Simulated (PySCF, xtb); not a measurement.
C4H7NSi, SMILES N1=C[SiH2]C=CC1. Other conformers were not sampled.

Harmonic wavenumbers (cm⁻¹) from GFN2-xTB in xtb at its own minimum, in rising order: 22, 288, 327, 349, 471, 491, 539, 622, 664, 690, 781, 798, 804, 808, 900, 948, 961, 1049, 1191, 1194, 1294, 1335, 1341, 1419, 1673, 1717, 2218, 2230, 2869, 2907, 2959, 2997, 3030.

### Question
What does PBE0-D3(BJ)/def2-SVP (PySCF) give at its own minimum? (The exact figures need the calculation; the answer reports its results.)

### Answer
80, 308, 353, 399, 458, 546, 642, 642, 690, 725, 832, 864, 884, 895, 963, 981, 1042, 1048, 1177, 1262, 1343, 1375, 1387, 1398, 1701, 1743, 2209, 2218, 3028, 3056, 3064, 3135, 3187. Paired by order, the mean absolute difference is 57 cm⁻¹ and the zero-point energies are 59.9 and 62.4 kcal/mol.
